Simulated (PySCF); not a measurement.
## Simulated characterisation data

Computed data (PySCF 2.14): shieldings: GIAO PBE0/pcSseg-1, structure optimised with GFN2-xTB. Equivalent nuclei averaged, single conformer, no solvent, non-relativistic.

References, each an isolated molecule treated in the same way: ¹H (σ = 31.72 ppm) and ¹³C (σ = 186.93 ppm) against TMS. Splittings of carbon signals by F and P are missing where no couplings were computed. Where no couplings were computed, multiplicities follow the n + 1 count of equivalent neighbours, and m marks all less simple cases (inequivalent or close neighbours, rings, F or P nearby). Shifts are as computed. Against solution values, carbons near 30 ppm lie about +3 ppm off and those near 130 ppm about +5 ppm. Of 1211 compounds with measured shifts, 218 miss one by over three times the rms of a fit or turn the order of signals round; such compounds aren't used in these exercises. OH and NH positions are gas-phase values without hydrogen bonding to other molecules.

Compound 1 (C$_{5}$H$_{12}$NP). ¹H NMR (500 MHz, computed): δ 2.70 (m, 2H), 2.16 (m, 1H), 2.10 (m, 2H), 1.48 (m, 3H), 1.22 (br s, 1H), 1.08 (d, 3H). ¹³C{¹H} NMR (computed): δ 51.0 (CH2), 26.4 (CH3), 22.3 (CH3), 18.2 (CH). Structure: SMILES C[C@H]1C[P@](C)(=N)C1.

Compound 2 (C$_{8}$H$_{14}$Si). ¹H NMR (500 MHz, computed): δ 6.33 (m, 1H), 5.35 (m, 1H), 5.33 (m, 1H), 4.94 (m, 1H), 4.94 (m, 1H), 4.87 (m, 1H), 4.51 (m, 1H), 2.68 (m, 1H), 2.49 (m, 1H), 1.98 (s, 3H), 1.94 (m, 1H), 1.41 (m, 1H). ¹³C{¹H} NMR (computed): δ 171.0, 151.7, 115.5, 113.8, 49.1, 47.5, 29.5, 16.9. Structure: SMILES C=C[C@@H]1[SiH2]C[C@H]1C(=C)C.

Of two timed runs behind this (PBE0/pcSseg-1 NMR shielding; inputs of 19 to 23 atoms), the shorter needed 37 s of wall time and the longer 2.4 min, on one thread of Arm Neoverse V1 or Intel Xeon at 2.5 GHz. The hosts were shared with other jobs.
